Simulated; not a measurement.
`[CH3][Al]([CH3])[SeH]` + acetylene → `C#C[SeH]` + `[CH3][AlH][CH3]`  (formal exchange of groups at the Se–Al bond)

Calculated with an electronic-structure code (gas phase, PBE0-D4/def2-TZVP geometries, no zero-point term in ΔE). CCSD(T)/CBS is the MP2 limit (def2-TZVPP, def2-QZVPP) plus CCSD(T) − MP2 in def2-TZVPP, frozen cores. This one scheme is used for every species. Functionals use def2-TZVPP. B3LYP here is the variant with VWN-RPA as its local correlation; programs differ in this. HSE06 is defined as in plane-wave codes. For Se outer-core shells are correlated without core-valence functions, which leaves a few kJ/mol of doubt a bond. Scalar relativity is left out up to krypton. One conformer a species, not always the lowest.

Task: Is it downhill or uphill in electronic energy at CCSD(T)/CBS, and by how much? (Best estimate.)

Result: The calculation gave: Uphill: ΔE = +1.89 eV.

Task: What do these levels give: revPBE-D4, r2SCAN-D4, ωB97X-V, ωB97M-V, revPBE, BLYP, B3LYP, r2SCAN0, HSE06, RPA@PBE/def2-TZVPP, MP2/def2-SVP, HF/CBS(def2)? (Estimate.)

Result: The calculation gave: revPBE-D4 1.70, r2SCAN-D4 1.83, ωB97X-V 1.78, ωB97M-V 1.82, revPBE 1.70, BLYP 1.69, B3LYP 1.75, r2SCAN0 1.86, HSE06 1.78, RPA@PBE/def2-TZVPP 1.73, MP2/def2-SVP 1.83, HF/CBS(def2) 1.86 eV.

Largest T1 diagnostic among the species: 0.013.

From r2SCAN to r2SCAN0 (25 % exact exchange), in def2-TZVPP and without D4, ΔE moves by +0.04 eV. At CCSD(T), def2-SVP lies −0.09 eV from the extrapolated value and def2-TZVPP −0.07 eV.

Wall-clock times of runs on species here (4 to 11 atoms): revPBE-D4/def2-TZVPP single point (4 runs), 0.3 to 2.2 s each on 2 to 4 threads; r2SCAN-D4/def2-TZVPP single point (4 runs), 0.65 to 6 s each on 2 to 4 threads; CCSD(T)/def2-QZVPP single point, 10 s on 2 threads; PBE0-D4/def2-TZVP vibrational analysis (4 runs), 6 s to 2.9 min each on 2 to 4 threads. The processor was AMD EPYC 7B13 (where recorded). Some hosts were shared, so the times are rough. The program was a development build.
